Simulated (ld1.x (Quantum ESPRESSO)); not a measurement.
Results of a calculation; reference values are marked as such.
Hardness and transferability of assorted potentials

Generated with ld1.x 7.5 (TM, RRKJ, ultrasoft, PAW), atompaw 4.2 or ONCVPSP 4.0.1. The cutoff is in Ry: for ld1.x and atompaw files where the sum of valence levels is converged to 10 mRy in a Bessel basis, for ONCV files where the hardest occupied wave has 1 mHa per electron of residual kinetic energy. The error is the largest all-electron minus pseudo excitation energy over each file’s own four to seven test configurations (ionisations up to +4, promotions, holes and added fractions of an electron), all of which were solved. The labels leave out finer settings (local radius, basis sizes, second energies), which also bear on the numbers. Spin-polarised tests are not counted. The rows are a selection from randomly drawn settings: files with unsolved tests, undetermined cutoffs or missed reference levels are left out.

A true bound ghost makes a file unfit for plane-wave use even where its test errors are small: the radial tests pick states by their node count and pass the ghost by.

| element | potential | cutoff (Ry) | largest error (meV) | bound ghosts |
| --- | --- | --- | --- | --- |
| Al | TM, PBE, non-relativistic, rc 1.90/2.45/2.65 (spd), local s, core correction no, reference 3s2 3p1 | 10 | +29 | none |
| Ga | TM, PBEsol, scalar-relativistic, rc 1.35/2.15/2.15 (spd), local smoothed, core correction yes, reference 4s2 4p0.5 | 40 | -154 | d |
| Se | ultrasoft, PBE, scalar-relativistic, rc 1.60/1.75 (sp), local smoothed, core correction yes, reference 4s2 4p4 | 12 | -99 | none |
| Nb | PAW, PBEsol, scalar-relativistic, rc 1.70/1.90/2.15 (spd), local smoothed, core correction yes, reference 4s2 4p6 4d4 5s1 5p0 | 25 | -8.2 | none |

Task: Fill in the row for Bi: ultrasoft, LDA (PZ), scalar-relativistic, rc 2.05/2.80/2.25 (spd), local smoothed, core correction yes, reference 5d10 6s2 6p3.

Result: cutoff 21 Ry, largest error -204 meV, bound ghosts: none.

Task: Fill in the row for N: TM semilocal, PBE, scalar-relativistic, rc 0.70/1.35 (sp), local p, core correction yes, reference 2s2 2p2.

Result: cutoff 140 Ry, largest error +603 meV, bound ghosts: none.

Task: Fill in the row for At: TM, LDA (PZ), scalar-relativistic, rc 1.40/2.10/1.35 (spd), local p, core correction yes, reference 5d10 6s2 6p3.

Result: cutoff 100 Ry, largest error -425 meV, bound ghosts: none.

Time and hardware: 7 timed runs behind this needed 0.68 to 9.9 s of wall time each (median 1.5 s), on one thread (processor not recorded).
